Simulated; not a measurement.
Nudged elastic band run: F₃H₄HfNO

Input:

```yaml
crystal:
  periodic: [false, false, false]
  atoms:
    - { symbol: Hf, position_ang: [-0.044412, -0.072617, 0.317487] }
    - { symbol: "N", position_ang: [0.337712, 0.1917, 2.297623] }
    - { symbol: H, position_ang: [-0.356331, 0.245968, 3.040363] }
    - { symbol: H, position_ang: [1.264464, 0.294788, 2.708576] }
    - { symbol: F, position_ang: [1.741165, 0.03425, -0.378374] }
    - { symbol: F, position_ang: [-0.962365, 1.40675, -0.553594] }
    - { symbol: F, position_ang: [-0.600483, -1.871557, -0.170654] }
    - { symbol: O, position_ang: [-2.306779, -0.216357, 1.037553] }
    - { symbol: H, position_ang: [-2.83503, 0.454302, 0.576303] }
    - { symbol: H, position_ang: [-2.692341, -1.076926, 0.810018] }
basis:
  gaussian: { orbitals: def2-SVP }
hamiltonian:
  xc: r2scan
  dispersion: d4
neb:
  order_check: false
  images: 9
  f_tol: 0.05
  max_iterations: 60
  final_atoms:
    - { symbol: Hf, position_ang: [-0.47570821, -0.20607598, -0.01609336] }
    - { symbol: "N", position_ang: [-0.22352426, 0.33007481, 2.34672805] }
    - { symbol: H, position_ang: [0.4716842, -0.25810052, 2.81090491] }
    - { symbol: H, position_ang: [0.05012185, 1.30252241, 2.50227456] }
    - { symbol: F, position_ang: [0.88568418, -1.49246325, 0.48423012] }
    - { symbol: F, position_ang: [-0.01579343, 1.6732259, -0.13826684] }
    - { symbol: F, position_ang: [-0.60595543, -0.61323954, -1.89574593] }
    - { symbol: O, position_ang: [-2.29969761, -0.61044137, 0.56644736] }
    - { symbol: H, position_ang: [-3.12935215, -0.92123237, 0.1930675] }
    - { symbol: H, position_ang: [-1.11185913, 0.1860309, 2.83175463] }
  initial_path:
    images:
      - { positions_ang: [[-0.044412, -0.072617, 0.317487], [0.337712, 0.1917, 2.297623], [-0.356331, 0.245968, 3.040363], [1.264464, 0.294788, 2.708576], [1.741165, 0.03425, -0.378374], [-0.962365, 1.40675, -0.553594], [-0.600483, -1.871557, -0.170654], [-2.306779, -0.216357, 1.037553], [-2.83503, 0.454302, 0.576303], [-2.692341, -1.076926, 0.810018]] }
      - { positions_ang: [[-0.04241429, -0.07107709, 0.24920092], [0.28171513, 0.16873469, 2.34419145], [-0.44580095, 0.16688724, 3.05334299], [1.20302966, 0.308209, 2.76953127], [1.75443492, 0.0006503, -0.45216207], [-0.96294792, 1.43093681, -0.59077685], [-0.68334725, -1.83689978, -0.24825407], [-2.29638139, -0.16856823, 0.99008952], [-2.8343146, 0.2380209, 0.51805292], [-2.42837332, -0.84659283, 1.05208491]] }
      - { positions_ang: [[-0.04041657, -0.06953718, 0.18091484], [0.22571826, 0.14576937, 2.3907599], [-0.53527089, 0.08780647, 3.06632299], [1.14159532, 0.32162999, 2.83048654], [1.76770484, -0.03294939, -0.52595013], [-0.96353084, 1.45512362, -0.6279597], [-0.7662115, -1.80224255, -0.32585413], [-2.28598378, -0.12077945, 0.94262603], [-2.8335992, 0.02173979, 0.45980285], [-2.16440564, -0.61625967, 1.29415183]] }
      - { positions_ang: [[-0.03841886, -0.06799727, 0.11262876], [0.16972138, 0.12280406, 2.43732834], [-0.62474084, 0.00872571, 3.07930298], [1.08016099, 0.33505099, 2.8914418], [1.78097476, -0.06654909, -0.5997382], [-0.96411376, 1.47931042, -0.66514254], [-0.84907574, -1.76758533, -0.4034542], [-2.27558617, -0.07299068, 0.89516255], [-2.83288381, -0.19454131, 0.40155277], [-1.90043796, -0.3859265, 1.53621874]] }
      - { positions_ang: [[-0.03642114, -0.06645736, 0.04434268], [0.11372451, 0.09983875, 2.48389679], [-0.71421078, -0.07035506, 3.09228298], [1.01872665, 0.34847199, 2.95239707], [1.79424468, -0.10014878, -0.67352626], [-0.96469667, 1.50349723, -0.70232539], [-0.93193999, -1.7329281, -0.48105427], [-2.26518856, -0.02520191, 0.84769906], [-2.83216841, -0.41082242, 0.3433027], [-1.63647028, -0.15559334, 1.77828565]] }
      - { positions_ang: [[-0.03442343, -0.06491745, -0.02394341], [0.05772764, 0.07687344, 2.53046524], [-0.80368073, -0.14943582, 3.10526297], [0.95729231, 0.36189298, 3.01335234], [1.8075146, -0.13374848, -0.74731433], [-0.96527959, 1.52768404, -0.73950824], [-1.01480424, -1.69827088, -0.55865434], [-2.25479095, 0.02258686, 0.80023558], [-2.83145301, -0.62710352, 0.28505262], [-1.3725026, 0.07473983, 2.02035256]] }
      - { positions_ang: [[-0.12268038, -0.09314916, -0.0223734], [0.00147726, 0.12751371, 2.4937178], [-0.54860774, -0.17116876, 3.04639136], [0.77585822, 0.55001887, 2.91113678], [1.62314852, -0.40549143, -0.50100544], [-0.77538236, 1.55679241, -0.61925996], [-0.93303448, -1.48126461, -0.82607266], [-2.26377228, -0.10401878, 0.75347794], [-2.89103284, -0.68592929, 0.2666556], [-1.32037391, 0.09699804, 2.18263298]] }
      - { positions_ang: [[-0.21093734, -0.12138086, -0.02080339], [-0.05477312, 0.17815399, 2.45697036], [-0.29353476, -0.1929017, 2.98751974], [0.59442413, 0.73814475, 2.80892123], [1.43878243, -0.67723439, -0.25469655], [-0.58548513, 1.58590078, -0.49901168], [-0.85126472, -1.26425834, -1.09349097], [-2.27275361, -0.23062443, 0.70672029], [-2.95061266, -0.74475506, 0.24825857], [-1.26824522, 0.11925626, 2.34491339]] }
      - { positions_ang: [[-0.29919429, -0.14961257, -0.01923338], [-0.1110235, 0.22879426, 2.42022293], [-0.03846177, -0.21463464, 2.92864813], [0.41299004, 0.92627064, 2.70670567], [1.25441635, -0.94897734, -0.00838766], [-0.3955879, 1.61500916, -0.3787634], [-0.76949495, -1.04725207, -1.36090929], [-2.28173495, -0.35723008, 0.65996265], [-3.01019249, -0.80358083, 0.22986155], [-1.21611652, 0.14151447, 2.5071938]] }
      - { positions_ang: [[-0.38745125, -0.17784428, -0.01766337], [-0.16727388, 0.27943454, 2.38347549], [0.21661121, -0.23636758, 2.86977652], [0.23155594, 1.11439652, 2.60449011], [1.07005026, -1.2207203, 0.23792123], [-0.20569067, 1.64411753, -0.25851512], [-0.68772519, -0.83024581, -1.62832761], [-2.29071628, -0.48383572, 0.61320501], [-3.06977232, -0.8624066, 0.21146453], [-1.16398783, 0.16377269, 2.66947421]] }
      - { positions_ang: [[-0.47570821, -0.20607598, -0.01609336], [-0.22352426, 0.33007481, 2.34672805], [0.4716842, -0.25810052, 2.81090491], [0.05012185, 1.30252241, 2.50227456], [0.88568418, -1.49246325, 0.48423012], [-0.01579343, 1.6732259, -0.13826684], [-0.60595543, -0.61323954, -1.89574593], [-2.29969761, -0.61044137, 0.56644736], [-3.12935215, -0.92123237, 0.1930675], [-1.11185913, 0.1860309, 2.83175463]] }
```

Command:

```bash
$ dft run input.yaml --threads 4 --pin off --max-ram 5120MiB --backend cpu --events-out ev --progress --plain --runs-dir out
```

Output, in part (warnings, iteration lines, the closing report on the highest movable image, with atoms numbered from 0):

```
NEB end point (image 0): max|allowed force component| = 2.687e-2 eV/Å (the criterion of neb.relax_end_points is 1.000e-2)
NEB end point (image 10): max|allowed force component| = 5.316e-3 eV/Å (the criterion of neb.relax_end_points is 1.000e-2)
NEB iter   1: max|band force component| = 5.977e1 eV/Å  barrier→ = 10.9512 eV  barrier← = 11.9081 eV  Δτ_max = 0.2000 Å  (336 SCF iters)
NEB iter   2: max|band force component| = 1.215e1 eV/Å  barrier→ = 2.3515 eV  barrier← = 3.3083 eV  Δτ_max = 0.2000 Å  (337 SCF iters)
NEB iter   3: max|band force component| = 7.636e0 eV/Å  barrier→ = 1.2298 eV  barrier← = 2.1867 eV  Δτ_max = 0.2000 Å  (309 SCF iters)
NEB iter   4: max|band force component| = 2.719e0 eV/Å  barrier→ = 0.7319 eV  barrier← = 1.6888 eV  Δτ_max = 0.2000 Å  (319 SCF iters)
NEB iter   5: max|band force component| = 1.422e0 eV/Å  barrier→ = 0.4713 eV  barrier← = 1.4282 eV  Δτ_max = 0.2000 Å  (306 SCF iters)
NEB iter   6: max|band force component| = 1.141e0 eV/Å  barrier→ = 0.2999 eV  barrier← = 1.2568 eV  Δτ_max = 0.1976 Å  (300 SCF iters)
NEB iter   7: max|band force component| = 2.970e0 eV/Å  barrier→ = 0.2691 eV  barrier← = 1.2260 eV  Δτ_max = 0.1013 Å  (298 SCF iters)
NEB iter   8: max|band force component| = 7.290e-1 eV/Å  barrier→ = 0.2392 eV  barrier← = 1.1961 eV  Δτ_max = 0.2000 Å  (293 SCF iters)
NEB iter   9: max|band force component| = 9.111e-1 eV/Å  barrier→ = 0.2121 eV  barrier← = 1.1689 eV  Δτ_max = 0.0999 Å  (292 SCF iters)
NEB iter  10: max|band force component| = 3.144e-1 eV/Å  barrier→ = 0.1804 eV  barrier← = 1.1373 eV  CI = image 5  Δτ_max = 0.1999 Å  (274 SCF iters)
NEB iter  11: max|band force component| = 2.874e-1 eV/Å  barrier→ = 0.1984 eV  barrier← = 1.1552 eV  CI = image 5  Δτ_max = 0.1966 Å  (280 SCF iters)
NEB iter  12: max|band force component| = 4.756e-1 eV/Å  barrier→ = 0.2011 eV  barrier← = 1.1580 eV  CI = image 5  Δτ_max = 0.0994 Å  (283 SCF iters)
NEB iter  13: max|band force component| = 5.340e-1 eV/Å  barrier→ = 0.2028 eV  barrier← = 1.1597 eV  CI = image 5  Δτ_max = 0.1007 Å  (265 SCF iters)
NEB iter  14: max|band force component| = 5.204e-1 eV/Å  barrier→ = 0.2080 eV  barrier← = 1.1648 eV  CI = image 5  Δτ_max = 0.1006 Å  (264 SCF iters)
NEB iter  15: max|band force component| = 5.617e-1 eV/Å  barrier→ = 0.2160 eV  barrier← = 1.1728 eV  CI = image 5  Δτ_max = 0.1968 Å  (281 SCF iters)
NEB iter  16: max|band force component| = 5.326e-1 eV/Å  barrier→ = 0.2461 eV  barrier← = 1.2030 eV  CI = image 5  Δτ_max = 0.1181 Å  (308 SCF iters)
NEB iter  17: max|band force component| = 6.428e-1 eV/Å  barrier→ = 0.2744 eV  barrier← = 1.2312 eV  CI = image 5  Δτ_max = 0.0587 Å  (277 SCF iters)
NEB iter  18: max|band force component| = 3.475e-1 eV/Å  barrier→ = 0.2748 eV  barrier← = 1.2317 eV  CI = image 5  Δτ_max = 0.1166 Å  (268 SCF iters)
NEB iter  19: max|band force component| = 2.730e-1 eV/Å  barrier→ = 0.2618 eV  barrier← = 1.2186 eV  CI = image 5  Δτ_max = 0.1169 Å  (265 SCF iters)
NEB iter  20: max|band force component| = 2.500e-1 eV/Å  barrier→ = 0.2548 eV  barrier← = 1.2117 eV  CI = image 5  Δτ_max = 0.1162 Å  (279 SCF iters)
NEB iter  21: max|band force component| = 1.405e-1 eV/Å  barrier→ = 0.2525 eV  barrier← = 1.2093 eV  CI = image 5  Δτ_max = 0.1162 Å  (269 SCF iters)
NEB iter  22: max|band force component| = 6.356e-2 eV/Å  barrier→ = 0.2512 eV  barrier← = 1.2080 eV  CI = image 5  Δτ_max = 0.1987 Å  (271 SCF iters)
NEB iter  23: max|band force component| = 7.315e-2 eV/Å  barrier→ = 0.2504 eV  barrier← = 1.2072 eV  CI = image 5  Δτ_max = 0.1007 Å  (278 SCF iters)
NEB iter  24: max|band force component| = 6.192e-2 eV/Å  barrier→ = 0.2502 eV  barrier← = 1.2071 eV  CI = image 5  Δτ_max = 0.0999 Å  (272 SCF iters)
NEB iter  25: max|band force component| = 5.017e-2 eV/Å  barrier→ = 0.2501 eV  barrier← = 1.2070 eV  CI = image 5  Δτ_max = 0.1002 Å  (269 SCF iters)
NEB iter  26: max|band force component| = 1.516e-1 eV/Å  barrier→ = 0.2501 eV  barrier← = 1.2070 eV  CI = image 5  Δτ_max = 0.0508 Å  (275 SCF iters)
NEB iter  27: max|band force component| = 1.841e-1 eV/Å  barrier→ = 0.2501 eV  barrier← = 1.2070 eV  CI = image 5  Δτ_max = 0.0252 Å  (277 SCF iters)
NEB iter  28: max|band force component| = 1.231e-1 eV/Å  barrier→ = 0.2501 eV  barrier← = 1.2070 eV  CI = image 5  Δτ_max = 0.0252 Å  (284 SCF iters)
NEB iter  29: max|band force component| = 2.541e-2 eV/Å  barrier→ = 0.2501 eV  barrier← = 1.2070 eV  CI = image 5  Δτ_max = 0.0000 Å  (582 SCF iters)
Total energy: -13054.53953558 eV, -479.7454792478 hartree
Atom 0 at    -0.237229    -0.052706     0.034046 Å, force     0.000943     0.000391     0.000310 eV/Å
Atom 1 at    -0.169898     0.079794     2.218491 Å, force    -0.001250    -0.001838    -0.000999 eV/Å
Atom 2 at     0.283859    -0.675478     2.736990 Å, force     0.000604     0.000474     0.000044 eV/Å
Atom 3 at     0.137456     0.948897     2.661555 Å, force    -0.000516     0.000171    -0.000065 eV/Å
Atom 4 at     1.626738    -0.502900    -0.102852 Å, force     0.000113     0.000006    -0.000336 eV/Å
Atom 5 at    -0.342372     1.628035    -0.877766 Å, force     0.000107    -0.000194    -0.000160 eV/Å
Atom 6 at    -0.908999    -1.604356    -0.884234 Å, force    -0.000014     0.000057     0.000267 eV/Å
Atom 7 at    -2.234951     0.056348     1.006172 Å, force    -0.001234     0.001312    -0.001909 eV/Å
Atom 8 at    -3.025263    -0.496666     0.982968 Å, force     0.000278    -0.000573     0.000548 eV/Å
Atom 9 at    -1.583739     0.009333     1.909930 Å, force     0.000971     0.000193     0.002299 eV/Å
Dipole moment:    -0.418361    -0.069411     0.802712 e Å
```

The run converged. The profile has 3 maxima (images 1, 5, 9) with wells between them (images 3, 8): this band takes more than one step, which may be the mechanism or a detour left from its start path. A vibrational analysis at the climbing image gives one clearly imaginary mode, 522i cm⁻¹: a first-order saddle point. The orbitals stay closed-shell, which can raise the energy where a bond breaks towards radicals; this wasn't checked here.

Final band (atoms are numbered from 1 in the order of the input):

```tsv
image	path coordinate (Å)	energy (eV)	O8–H10 (Å)	N2–H10 (Å)
0	0.00	0.000	0.97	3.61
1	1.38	0.094	0.97	2.85
2	2.75	0.074	0.97	3.18
3	4.13	0.055	0.97	3.62
4	5.51	0.119	0.97	2.61
5	6.89	0.250	1.11	1.45
6	7.80	-0.553	1.87	1.03
7	8.71	-0.803	2.24	1.02
8	9.62	-0.946	2.55	1.02
9	10.52	-0.934	3.18	1.02
10	11.43	-0.957	2.68	1.02
```

Run time: 9.8 min on 4 threads of AMD EPYC 7B13 (Zen 3), with other jobs on the host, peak memory 0.25 GiB.
